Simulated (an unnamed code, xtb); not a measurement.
## Two isomers of C4H8B2FN

We compare X, `CB(C)B(F)CC#N`, a singlet, with Y, `BNBC1=C[C@H](F)C1`, a singlet. Both are isolated molecules in the gas phase, relaxed with PBE-D3(BJ)/def2-SVP; each stands in its lowest conformer found.

Q: Which of the two would you expect CCSD(T)/def2-SVP + ΔMP2/def2-TZVPP electronic energies to favour?

A: Structure X; the calculation gives E(Y) − E(X) = +109.6 kJ/mol.

How the difference moves with the method:

| level | geometry | E(Y) − E(X) (kJ/mol) | departure from the last row (kJ/mol) | job, with rough time for the two |
| --- | --- | --- | --- | --- |
| GFN2-xTB | GFN2-xTB | −73.8 | −183.4 | optimisation |
| HF/STO-3G | GFN2-xTB | +80.8 | −28.9 | single point, 0.4 s |
| r2SCAN-D4/def2-SVP | GFN2-xTB | +101.9 | −7.7 | single point, 4.1 s |
| PBE-D3(BJ)/def2-SVP | PBE-D3(BJ)/def2-SVP | +92.7 | −16.9 | optimisation, 46 s |
| HF/def2-SVP | PBE-D3(BJ)/def2-SVP | +109.0 | −0.6 | part of the CCSD(T) run |
| MP2/def2-SVP | PBE-D3(BJ)/def2-SVP | +123.4 | +13.8 | part of the CCSD(T) run |
| CCSD(T)/def2-SVP | PBE-D3(BJ)/def2-SVP | +114.1 | +4.4 | single point |
| CCSD(T)/def2-SVP + ΔMP2/def2-TZVPP | PBE-D3(BJ)/def2-SVP | +109.6 |  | single point, 1.9 min |

As drawn, Y has 2 B–N, 1 C=C, 2 C–C, 1 C–F, 3 B–H, 1 N–H in place of 2 C–B, 1 B–B, 1 B–F, 1 C≡N, 4 C–H. Structure X has no ring, Y a 4-membered ring.

GFN2-xTB puts the two in the other order. The largest departure from CCSD(T)/def2-SVP + ΔMP2/def2-TZVPP is that of GFN2-xTB, 183.4 kJ/mol. The last row adds to CCSD(T) the change of the MP2 difference between the two basis sets, here −4.4 kJ/mol.

With thermal terms from frequencies at re-optimised GFN2-xTB minima (ideal gas, soft modes damped towards free rotors, one conformer each, 298.15 K, 1 atm): the zero-point term adds +2.2 kJ/mol; ΔH is +106.0 and ΔG +120.4 kJ/mol.

The correlated steps freeze 8 core orbitals. Mirror images aren't counted in ΔG. Programs: unnamed code, xtb 6.7.1; the last row on 4 threads of Arm Neoverse V1 on a shared host.
